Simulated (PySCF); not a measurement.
Trend along the halogens: MMg cations

CCSD(T) with double-zeta basis sets in PySCF, for the lowest determinant that a PBE0 search found; no spin–orbit coupling. De refers to high-spin ground-configuration atoms (the charge goes to the atom of lower measured ionisation energy or higher electron affinity, which is not always the lowest computed limit).

```tsv
M	basis	reference, frozen orbitals	charged atom	state (unpaired electrons)	Re (Å)	ωe (cm⁻¹)	De (eV)
F	aug-pcseg-1	RHF, 2	Mg+	singlet (closed shell)	1.726	818	4.22
Cl	pcseg-1	RHF, 6	Mg+	singlet (closed shell)	2.185	493	2.29
Br	x2c-SVPall	RHF, 10	Mg+	singlet (closed shell)	2.302	428	2.51
I	x2c-SVPall	RHF, 19	Mg+	singlet (closed shell)	2.512	367	2.18
At	cc-pVDZ/cc-pVDZ-PP	RHF, 5	Mg+	singlet (closed shell)	2.574	348	n/a
```

The shortest bond is that of MgF⁺ (1.726 Å), the longest that of MgAt⁺ (2.574 Å).

The rows differ in basis set, which adds steps of its own.

Down a group the atoms grow and get heavier, so bonds lengthen and wavenumbers fall; this series shows no clear exception.

Correlated steps freeze the inner cores (2 to 19 orbitals); shallow outer-core shells are correlated. Correlated levels converge slowly with the basis: in double zeta they bind strong bonds too weakly, by up to about 1 eV, and carry superposition errors of some tenths. These are scalar-relativistic numbers at best; spin–orbit coupling would shift them, the dissociation energy most. For an ion De counts to the pair picked by the measured ionisation energies or electron affinities, which need not be the lowest pair at this level. Where the molecule has an RHF reference, its open-shell atoms are computed with UHF.
